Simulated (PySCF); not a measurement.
## Correlation energy of Np(75+) (neptunium, charge +75)

Starting occupation: [Ar]. All numbers are calculated (PySCF 2.14, X2C-1e with screened-nucleus spin-orbit coupling, Gaussian nucleus, in an uncontracted even-tempered set (17 s from 29 bohr⁻², ratio 2.4; 15 p from 38 bohr⁻², ratio 2.4; 4 d from 130 bohr⁻², ratio 2.6; 4 f from 200 bohr⁻², ratio 2.6)). Frozen: 1s2; 16 electrons correlated; the 50 highest virtual spinors left out.

MP2 pair energies summed by pair of shells (mhartree):

```tsv
pair	energy	share (%)
3p1/2-3p3/2	-99.69	13.0
3p3/2-3p3/2	-99.55	13.0
2p1/2-2p3/2	-88.79	11.6
2p3/2-2p3/2	-87.11	11.4
2p3/2-3p3/2	-59.92	7.8
2p3/2-2s1/2	-40.85	5.3
2p3/2-3p1/2	-40.53	5.3
3p1/2-3p1/2	-29.58	3.9
2p1/2-3p3/2	-27.12	3.5
3p3/2-3s1/2	-27.11	3.5
2p1/2-2s1/2	-23.76	3.1
2p1/2-2p1/2	-23.01	3.0
2p3/2-3s1/2	-18.94	2.5
3p1/2-3s1/2	-16.48	2.2
2s1/2-3p3/2	-15.03	2.0
2p1/2-3p1/2	-14.61	1.9
2s1/2-2s1/2	-13.28	1.7
3s1/2-3s1/2	-11.76	1.5
2s1/2-3p1/2	-10.96	1.4
2p1/2-3s1/2	-8.78	1.1
2s1/2-3s1/2	-8.45	1.1
```

Total MP2 correlation energy: -765.32 mhartree.

At this charge the one-electron X2C treatment keeps the bare 1/r₁₂, with no two-electron picture change or Breit term. The effect here is smaller than on the frozen 1s shell.
